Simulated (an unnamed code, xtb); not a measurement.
One start relaxed at several levels (xtb for GFN2-xTB, else the unnamed code in def2-TZVP with def2 ECPs; the unnamed code runs restricted): [WHF4]+, start shape: square pyramidal, H at the apex, trans F/F, F/F.

```xyz
6

W     -0.0054    -0.0114    -0.0120
H      0.5683     1.2046     1.2679
F     -0.2495     1.2175    -1.7053
F     -2.0973     0.0567     0.2256
F     -0.0320    -1.8141     1.0773
F      1.8158    -0.6533    -0.8536
```
Charge +1, spin multiplicity 1.

The start has about C4v symmetry, which a relaxation tends to keep; saddle points are then followed down their imaginary modes, and whether a run stops on one can hang on numerical noise. Bonds are judged by distance (1.2 times the sum of covalent radii, 1.32 for bridging hydrogen, 1.5 where pieces are held stiffly; atoms across a flat four-ring of two O, N, S or halogen bridges, and doubly bridged s-block atoms, are not joined).

```tsv
level	first stationary point	lowering from it (kcal/mol)	final structure	point group	F–W bonds (Å)	W–H bonds (Å)	lowest mode (cm⁻¹)	rough cost (core-s, shared machine)
GFN2-xTB	minimum	0.0	same bonds, distorted square pyramidal, H at the apex	C4v	1.841	1.744	72	-
PBE	first-order saddle, 104i cm⁻¹	8.0	same bonds, five-coordinate with largest angles of 158° and 129°, trans F/F	C2v	1.799 to 1.819	1.692	147	200
B3LYP (VWN5)	first-order saddle, 105i cm⁻¹	7.7	same bonds, five-coordinate with largest angles of 159° and 129°, trans F/F	C2v	1.791 to 1.809	1.683	154	400
```

Spin–orbit coupling is left out, which matters for heavy atoms.
